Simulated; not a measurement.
A nudged elastic band was laid between two geometries of C$_{2}$H$_{9}$NOSi$_{2}$ (15 atoms, charge 0, multiplicity 1).

Level of theory: RKS BHLYP-D4/STO-3G.

```json
{
 "movable images": "5",
 "climbing image": "yes",
 "spring": "5.0 eV/Å²",
 "optimiser": "quadratic models (default)",
 "start path": "IDPP",
 "force threshold": "0.05 eV/Å",
 "iteration limit": "60",
 "end points": "relaxed"
}
```

First end point:

```xyz
15
Properties=species:S:1:pos:R:3
C 0.181 -0.536 1.649
C 0.698 -0.635 0.201
N 2.132 -1.031 0.192
O -0.184 -1.371 -0.725
Si -0.029 0.291 -1.182
Si -1.795 1.650 -0.962
H 0.319 -1.487 2.171
H -0.882 -0.289 1.668
H 0.731 0.233 2.194
H 2.191 -1.948 0.696
H 2.370 -1.280 -0.796
H 0.806 0.481 -2.333
H -2.484 1.381 0.263
H -2.709 1.474 -2.051
H -1.365 3.016 -0.956
```

Last end point:

```xyz
15
Properties=species:S:1:pos:R:3
C 0.190 -0.489 1.706
C 0.654 -0.742 0.254
N 2.019 -1.351 0.263
O -0.288 -1.486 -0.582
Si -0.085 0.131 -1.173
Si -1.821 1.539 -1.053
H 0.274 -1.409 2.290
H -0.849 -0.155 1.729
H 0.810 0.276 2.179
H 2.292 -1.512 -0.734
H 2.679 -0.609 0.592
H 0.718 0.177 -2.362
H -2.456 1.442 0.226
H -2.789 1.251 -2.069
H -1.370 2.886 -1.236
```

Q: Which bonds break or form, and what moves?

A: No bond is made or broken. The dihedral Si5–C2–N3–H11 goes from -37 to 90°.

Q: Give the energies along the band, and the barrier.

A: The run converged. The highest image is number 4 of 0 to 6, 3.9 kcal/mol above the first end and 0.8 kcal/mol above the last; the last end lies 3.1 kcal/mol above the first. A vibrational analysis at the climbing image gives one clearly imaginary mode, 207i cm⁻¹: a first-order saddle point. Limits of this set-up: minimal basis.

```csv
image,path coordinate (Å),energy (kcal/mol),dihedral Si5–C2–N3–H11 (°)
0,0.00,0.0,-37
1,0.43,0.6,-18
2,0.85,2.1,2
3,1.28,3.5,22
4,1.71,3.9,43
5,2.23,3.5,67
6,2.75,3.1,90
```

Q: What is the geometry of the highest image?

A: 
```xyz
15
Properties=species:S:1:pos:R:3
C 0.197 -0.363 1.748
C 0.688 -0.664 0.315
N 2.087 -1.215 0.338
O -0.230 -1.486 -0.486
Si -0.073 0.100 -1.157
Si -1.824 1.492 -1.074
H 0.292 -1.255 2.371
H -0.848 -0.047 1.747
H 0.802 0.429 2.195
H 2.060 -2.047 -0.296
H 2.711 -0.541 -0.164
H 0.744 0.125 -2.336
H -2.466 1.411 0.202
H -2.780 1.173 -2.092
H -1.381 2.838 -1.281
```

Q: What are the harmonic wavenumbers there?

A: 207i, 39, 116, 139, 181, 282, 359, 388, 435, 546, 649, 661, 688, 733, 879, 925, 977, 1005, 1088, 1120, 1162, 1169, 1200, 1344, 1385, 1453, 1623, 1731, 1741, 1897, 2734, 2750, 2800, 2807, 3428, 3604, 3608, 3669, 3856 cm⁻¹.

Run time: 70 s on 1 thread of Intel(R) Xeon(R) 6975P-C (Granite Rapids), with other jobs on the host, peak memory 0.17 GiB.
